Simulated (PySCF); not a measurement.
# How methods differ on the excitation energy of Po²⁺

Po²⁺ [Xe] 4f14 5d10 6s2 6p2 (3P) → Po²⁺ [Xe] 4f14 5d10 6s1 6p2 7s1 (5P), as a difference of total energies. Computed with PySCF 2.14 in aug-cc-pwCVTZ-PP with ECP60MDF (8s7p6d4f1g, 96 functions), with scalar relativity through the core potential. Correlated levels: valence: 5s2 5p6 5d10 frozen; valence and next inner shell: nothing frozen outside the core potential. The calculations carry no spin-orbit coupling.

```csv
method,excitation energy (cm⁻¹)
UHF,168330
LDA,187390
PBE0,182020
BHandHLYP,183290
MP2 (valence),174120
SCS-MP2 (valence),176880
MP2 (valence and next inner shell),185000
SCS-MP2 (valence and next inner shell),185640
```

Spin-orbit coupling is strong in these open shells (close to jj coupling). The scalar numbers leave it out and a first-order estimate fails, so it can dominate the gap to the real levels.

The promoted electron is Rydberg-like, and one or two diffuse shells describe it only roughly, which tends to raise the upper state.
